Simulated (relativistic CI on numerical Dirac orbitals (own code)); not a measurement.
## Slater and spin-orbit integrals, U50+

These numbers are calculated, not measured: Dirac-Coulomb-Breit CI, separate exchange-only KLI orbitals for each configuration, model QED, unscaled Slater integrals (own radial code, finite nucleus).

Slater integrals F^k, G^k are unscaled and averaged over j, outside the closed core [Ar] 3d10; ζ comes from projecting the Hamiltonian with its Breit term on Σ l·s of the shell.

- 4s²4p⁶4d⁶: F^2(4d,4d) = 320240, F^4(4d,4d) = 218150, ζ(4d) = 183090 cm⁻¹; <r>(4d) = 0.3114, <r^2>(4d) = 0.111 (bohr units).
- 4s²4p⁶4d⁵4f: F^2(4d,4d) = 320070, F^4(4d,4d) = 218030, ζ(4d) = 182910, F^2(4d,4f) = 323720, F^4(4d,4f) = 209880, G^1(4d,4f) = 316920, G^3(4d,4f) = 223240, G^5(4d,4f) = 165480, ζ(4f) = 37876 cm⁻¹; <r>(4d) = 0.3116, <r^2>(4d) = 0.1112, <r>(4f) = 0.2867, <r^2>(4f) = 0.09285 (bohr units).
- 4s²4p⁵4d⁷: ζ(4p) = 1.534e+06, F^2(4d,4d) = 320180, F^4(4d,4d) = 218100, F^2(4p,4d) = 320170, G^1(4p,4d) = 394370, G^3(4p,4d) = 252910, ζ(4d) = 182590 cm⁻¹; <r>(4p) = 0.3107, <r^2>(4p) = 0.1097, <r>(4d) = 0.3115, <r^2>(4d) = 0.1111 (bohr units).

Give the Racah parameters of the d shell in 4s²4p⁶4d⁶.

B = F²/49 − 5F⁴/441 = 4062 cm⁻¹ and C = 35F⁴/441 = 17314 cm⁻¹.

Averages of the first 10 configurations, taken without configuration mixing, which lowers the lowest level and can move excited configurations by several eV; other configurations of the list can lie among them:

```json
{"Configuration": "4s²4p⁶4d⁶", "Parity": "even", "States": "210", "Average energy above the lowest level (eV)": "96.7"}
{"Configuration": "4s²4p⁶4d⁵4f", "Parity": "odd", "States": "3528", "Average energy above the lowest level (eV)": "412.4"}
{"Configuration": "4s²4p⁵4d⁷", "Parity": "odd", "States": "720", "Average energy above the lowest level (eV)": "476.6"}
{"Configuration": "4s²4p⁴4d⁸", "Parity": "even", "States": "675", "Average energy above the lowest level (eV)": "860.8"}
{"Configuration": "4s4p⁶4d⁷", "Parity": "even", "States": "240", "Average energy above the lowest level (eV)": "834.2"}
{"Configuration": "4s4p⁶4d⁶4f", "Parity": "odd", "States": "5880", "Average energy above the lowest level (eV)": "1147.0"}
{"Configuration": "4p⁶4d⁸", "Parity": "even", "States": "45", "Average energy above the lowest level (eV)": "1577.9"}
{"Configuration": "4s4p⁵4d⁸", "Parity": "odd", "States": "540", "Average energy above the lowest level (eV)": "1212.0"}
{"Configuration": "4s²4p⁶4d⁵5s", "Parity": "even", "States": "504", "Average energy above the lowest level (eV)": "951.4"}
{"Configuration": "4s²4p⁶4d⁵5d", "Parity": "even", "States": "2520", "Average energy above the lowest level (eV)": "1276.1"}
```

The calculation behind this took 2.9 s of wall time on one thread (processor not recorded).
